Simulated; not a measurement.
One elementary step

Start structure (SnH$_{3}$Cl, closed shell), relaxed at PBE0-D4/def2-TZVP:

```
5
angstrom
Sn -0.1236 -0.0751 0.1144
Cl 1.4396 0.8721 -1.3362
H -0.8001 -1.3946 -0.7177
H -1.2607 1.1456 0.4422
H 0.7449 -0.5480 1.4973
```

The step: SnH₃Cl ([Cl][SnH3]) → SnH₂ + HCl (still joined by a long Sn–Cl bond); bonds formed: Cl2–H3; bonds broken: Sn1–H3; bonds weakened to dative contacts: Sn1–Cl2. Basis: def2-TZVPP and def2-QZVPP; cores frozen in the correlated methods. Filled d shells of the heavier atoms are correlated. Core potentials replace the inner electrons of the atoms past krypton. The def2 sets are not built for correlating such inner shells, so the correlated values are less sure here. Extrapolation: Hartree–Fock as exp(−7.88 √X), correlation as X^−2.97. Energies below are by CCSD(T) at an estimated basis limit (MP2 extrapolated from triple and quadruple zeta, plus CCSD(T) − MP2 in triple zeta).

Problem. What are the electronic barrier and the energy of the step, from the start structure to the end structure? (Judge from chemistry; the value comes from the calculation.)

Solution. Computed: Barrier 50.13 kcal/mol; step energy 34.54 kcal/mol (uphill); reverse barrier, their difference, 15.59 kcal/mol. Barrier and step energy count from the start structure, the reverse barrier from the end structure.

The saddle point: One imaginary mode of 986i cm⁻¹.
| pair | start (Å) | saddle (Å) | end (Å) |
| --- | --- | --- | --- |
| Cl2–H3 | 3.25 | 1.66 | 1.28 |
| Sn1–Cl2 | 2.33 | 2.67 | 2.92 |
| Sn1–H3 | 1.70 | 1.82 | 3.35 |

Zero-point energy (harmonic, PBE0-D4): ZPE is 13.42 kcal/mol at the start and 11.17 kcal/mol at the saddle, so the barrier goes from 50.13 to 47.87 kcal/mol.

First-order rate constant out of the start structure at 898 K by transition-state theory, with harmonic vibrational free energies alone and no tunnelling: ΔA‡ = 47.56 kcal/mol, so k = (kB T/h) exp(−ΔA‡/kB T) ≈ 10^2 s⁻¹ (an order of magnitude at best: rotation, the number of equivalent paths and anharmonicity are left out).

No T1 diagnostic of these runs exceeds 0.016. The restricted Hartree–Fock reference is unstable towards an unrestricted one at one or more of these structures.

Losses and insertions of silylenes and their heavier kin drive the gas-phase chemistry of silicon and germanium vapour deposition.

Labels in which every atom is bracketed show which atoms are joined, not bond orders.

For scale, one of the runs: CCSD(T)/def2-TZVPP, 134 basis functions, launched by `dft run in.yaml --threads 2 --pin off --events-out ev --progress --plain --max-ram 4352MiB`. Time: 16 s of wall clock on 2 CPU threads of an Arm Neoverse V1; the host was shared. Peak host memory: 0.75 GiB.
